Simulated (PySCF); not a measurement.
C5H6O2, SMILES C#CCC1OCO1.

The structure is a stationary point at PBE-D3(BJ)/def2-SVP. The structure was generated by enumeration, and PubChem lists no compound with its InChIKey, so it may never have been made. The values are those of a single conformer.

These are PBE-D3(BJ)/def2-SVP (PySCF) values and carry that method's errors.

Frequencies are harmonic and unscaled.

```tsv
mode	ν (cm⁻¹)	IR (km/mol)	moving atoms (share of kinetic energy)
1	94	0.0	O 51 %, C 30 %, H 19 %
2	100	1.0	C 72 %, H 25 %
3	173	7.1	C 42 %, O 35 %, H 24 %
4	304	1.9	O 48 %, H 30 %, C 22 %
5	330	7.2	C 69 %, H 30 %
6	359	3.5	C 72 %, O 19 %, H 9 %
7	639	36.7	H 79 %, C 21 %
8	658	21.5	H 71 %, C 28 %
9	684	31.7	C 68 %, H 20 %, O 11 %
10	802	10.9	C 76 %, H 16 %
11	825	18.5	H 41 %, C 39 %, O 20 %
12	907	8.4	O 72 %, C 20 %
13	967	59.1	H 33 %, C 33 %, O 33 %
14	988	0.9	C 55 %, O 36 %, H 9 %
15	992	5.7	C 57 %, H 38 %
16	1045	1.1	H 94 %
17	1081	249.9	C 51 %, O 43 %
18	1110	6.6	H 67 %, C 27 %
19	1137	27.3	C 58 %, H 25 %, O 17 %
20	1154	0.0	H 93 %
21	1239	3.7	H 80 %, C 15 %
22	1276	37.6	C 52 %, H 47 %
23	1352	22.0	H 80 %, C 19 %
24	1364	24.7	H 82 %, C 17 %
25	1367	19.0	H 66 %, C 30 %
26	1488	1.6	H 88 %, C 12 %
27	2173	2.6	C 91 %, H 9 %
28	2879	147.7	H 93 %
29	2896	103.0	H 94 %
30	2949	59.9	H 90 %, C 10 %
31	2965	18.1	H 94 %
32	3015	1.9	H 91 %, C 9 %
33	3409	65.9	H 86 %, C 14 %
```
